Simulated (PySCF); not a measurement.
## Worked example: the step energy

An elementary step of CH$_{5}$BF$_{2}$S, closed shell (CH₃BF₂ ([CH3][B]([F])[F]) + H₂S → BHSF₂ ([F][B]([F])[SH]) + CH₄; B–C, H–S broken or loosened, B–S, C–H formed or tightened). “Start” and “end” are the PBE0-D4/def2-TZVP structures reached by relaxing down either side of its saddle point, with the molecules still in contact.

Computed with PySCF 2.14 with density fitting (its default auxiliary sets; JK sets also for MP2 and CCSD(T)) (basis: def2-TZVPP and def2-QZVPP); correlated methods freeze the cores.

Energies in eV:

| quantity | end | start |
| --- | --- | --- |
| Hartree–Fock, triple zeta (X = 3) | -18018.29225 | -18017.85404 |
| Hartree–Fock, quadruple zeta (X = 4) | -18018.92695 | -18018.48438 |
| MP2 correlation, X = 3 | -26.23798 | -26.20978 |
| MP2 correlation, X = 4 | -28.51112 | -28.48026 |
| CCSD(T) correlation, X = 3 | -28.31451 | -28.31939 |

(1) Work out the step energy at the basis limit: extrapolate Hartree–Fock as E(X) = E∞ + A exp(−7.88 √X) and the MP2 correlation as E(X) = E∞ + B X^−2.97 (the exponents that Neese and Valeev fitted for def2-TZVPP and QZVPP), then add CCSD(T) − MP2 in triple zeta.

The T1 diagnostic stays at or below 0.012.

Answers

(1) Each step is linear, so take the differences first (end − start): Hartree–Fock -0.43821 (X = 3) and -0.44257 (X = 4); MP2 correlation -0.02820 and -0.03086; CCSD(T) correlation 0.00488.
Two points give E∞ = E(4) + w [E(4) − E(3)], with w = 1/(exp(7.88 (2 − √3)) − 1) = 0.1377 for Hartree–Fock and w = 1/((4/3)^2.97 − 1) = 0.7407 for the correlation.
Hartree–Fock: -0.44257 + 0.1377 × (-0.00436) = -0.4432 eV.
MP2 correlation: -0.03086 + 0.7407 × (-0.00266) = -0.0328 eV.
CCSD(T) − MP2: 0.00488 − (-0.02820) = 0.0331 eV.
Sum: -0.4432 + (-0.0328) + 0.0331 = -0.4429 eV, or -10.21 kcal/mol. Plain CCSD(T) in triple zeta gives -0.4333 eV, so the larger basis shifts the result by -0.0096 eV.

Labels in which every atom is bracketed show which atoms are joined, not bond orders.

For scale, one of the runs: CCSD(T)/def2-TZVPP, 236 basis functions, launched by `OMP_NUM_THREADS=4 python run.py`. The run took 19 min on 4 CPU threads of an Arm Neoverse V2 (shared host), with 5.2 GiB of host memory at its peak.
